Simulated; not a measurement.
Reactions of `FC(Cl)[SiH]1CO1`.

Calculated with an electronic-structure code (gas phase, PBE0-D4/def2-TZVP geometries, no zero-point term in ΔE). CCSD(T)/CBS adds triple-zeta CCSD(T) − MP2 to the extrapolated MP2 energy (def2 sets, frozen cores). This one scheme is used for every species. Functionals use def2-TZVPP. Elements past krypton have def2 core potentials. For As, Te outer-core shells are correlated without core-valence functions, which leaves a few kJ/mol of doubt a bond. Scalar relativity is left out up to krypton. Each species was taken in one conformer, which may not be the lowest. Close contacts that the SMILES don't draw, and that count in the energies: Cl···B 2.15 Å in `BC(F)Cl`.

| reaction | ωB97M-V (kJ/mol) |
| --- | --- |
| `F[C@H](Cl)[Si@@H]1CO1` + `BCC[SiH3]` → `[SiH3]C[SiH]1CO1` + `BCC(F)Cl` | -78 |
| `F[C@H](Cl)[Si@@H]1CO1` + `B[AsH2]` → `[AsH2][SiH]1CO1` + `BC(F)Cl` | -50 |
| `F[C@H](Cl)[Si@@H]1CO1` + `BF` → `B[SiH]1CO1` + `FC(F)Cl` | 183 |
| `F[C@H](Cl)[Si@@H]1CO1` + `C=C(C)S[SiH3]` → `[SiH3]S[SiH]1CO1` + `C=C(C)C(F)Cl` | -121 |
| `F[C@H](Cl)[Si@@H]1CO1` + `F[SiH2]N[SiH3]` → `[SiH3]N[SiH]1CO1` + `F[SiH2]C(F)Cl` | -5 |
| `F[C@H](Cl)[Si@@H]1CO1` + H₂Te → `[TeH][SiH]1CO1` + `FCCl` | -85 |

Task: Give the CCSD(T)/CBS values in the same order. (An estimate is asked.)

Result: Computed: -77, -44, 185, -122, -5, -95 kJ/mol.

Largest T1 diagnostic: 0.018, for `B[SiH]1CO1`.

Wall-clock times of runs on species here (3 to 13 atoms): PBE0-D4/def2-TZVPP single point (19 runs), 0.25 to 5 s each on 2 to 4 threads; CCSD(T)/def2-TZVPP single point (19 runs), 0.75 s to 6 min each on 2 to 4 threads, plus one NVIDIA H100 GPU for one of the runs. They ran on various AMD EPYC, Arm Neoverse and Intel Xeon processors (where recorded). Some hosts and some GPUs were shared with other jobs. The program was a development build.
